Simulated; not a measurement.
Effect of the nuclear size on neutral tennessine, [Rn] 5f14 6d10 7s2 7p5. Method: Dirac Kohn-Sham, LDA (Slater exchange, Perdew-Wang correlation), spin-unpolarised, spherical densities, finite nucleus; open shells fill j = l - 1/2 first; Fermi nuclear charge, rms radius 6.13 fm; computed with a radial shooting solver on a logarithmic mesh with Libxc functionals. The rms radius is varied about that value; shifts are against it.

rms radius (fm)	total energy shift (eV)	density at nucleus (e/bohr^3)	1s1/2 shift (meV)	2s1/2 shift (meV)	6s1/2 shift (meV)	6p1/2 shift (meV)	7s1/2 shift (meV)	7p1/2 shift (meV)	7p3/2 shift (meV)
5.2157	-1270	6.54e+07	-439000	-99700	-566	-102	-91.7	-9.92	4.03
5.8837	-340	5.765e+07	-118000	-26700	-151	-27.5	-24.5	-2.67	1.08
6.1289	0	5.524e+07	0.000	0.000	0.000	0.000	0.000	0.000	0.000
6.6131	671	5.101e+07	232000	52500	298	54.3	48.2	5.27	-2.14
7.3363	1670	4.574e+07	577000	130000	740	135	120	13.2	-5.34

Slopes of the eigenvalues against <r^2> in GHz/fm^2, as finite differences over the two radii next to the reference (eigenvalue slopes, not the field-shift constants of lines): 1s1/2 9270000, 2s1/2 2100000, 6s1/2 11900, 6p1/2 2170, 7s1/2 1930, 7p1/2 211, 7p3/2 -85.5.

Time and hardware: 5 timed runs behind this took 0.22 to 0.27 s of wall time each (median 0.25 s), on one thread (processor not recorded).
